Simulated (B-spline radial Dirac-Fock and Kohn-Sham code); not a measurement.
What relativity does to the binding energies of Am⁴⁰⁺

System: the Am⁴⁰⁺ ion in the configuration [Kr] 4d10 4f9.

Both columns are ΔSCF binding energies of the configuration average from an atomic code on a B-spline grid: non-relativistic Hartree-Fock with a point nucleus, and Dirac-Fock with a finite nucleus and the Coulomb interaction alone, averaged over the two j levels with weights 2j+1.

```
shell  Hartree-Fock (eV)  Dirac-Fock (eV)  shift (eV)  shift (%)
   1s           109535.9         127367.8   +17831.96     +16.28
   2s            20515.4          25486.2    +4970.74     +24.23
   2p            19894.2          21630.2    +1735.91      +8.73
   3s             6374.7           7687.3    +1312.67     +20.59
   3p             6071.9           6591.8     +519.91      +8.56
   3d             5515.1           5508.1       -6.98      -0.13
   4s             2645.9           3048.7     +402.79     +15.22
   4p             2502.3           2667.3     +165.01      +6.59
   4d             2237.9           2248.6      +10.76      +0.48
   4f             1891.9           1866.4      -25.47      -1.35
```

Relativity binds 1s, 2s, 2p, 3s, 3p, 4s, 4p, 4d more strongly, among those listed most of all 2s in relative terms, and 3d, 4f more weakly, because the contracted s and p shells screen the nucleus better.

Values without a named source are computed, but for edge energies of neutral atoms, which are taken from tables.
